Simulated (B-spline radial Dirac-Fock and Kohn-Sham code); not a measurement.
Z = 117 (tennessine), transition energy 1740 keV. Level of theory: a Dirac-Hartree-Slater potential of the neutral atom with a Latter tail (no hole, which puts coefficients of high multipoles low close above an edge), finite nucleus with surface currents; a radial finite-basis atomic code. Subshells that would emit electrons below 1 keV are left out, and so is internal pair formation.

Question: A pure transition shows α(K) = 0.0262, L1/L2 = 1.21 and L1/L3 = 56.0. What is its multipolarity?
A. M1
B. M4
C. E2
D. E1
E. M2
F. M3
G. E3
H. E4

Answer: G. For comparison, α(K), L1/L2, L1/L3 are E1 0.00330, 4.33, 34.5; E2 0.0127, 1.77, 55.0; E4 0.0423, 0.965, 45.2; M1 0.0531, 3.63, 701; M2 0.110, 3.52, 237; M3 0.144, 2.92, 57.7; M4 0.182, 2.48, 23.6.

Values without a named source are computed, but for edge energies of neutral atoms, which are taken from tables.
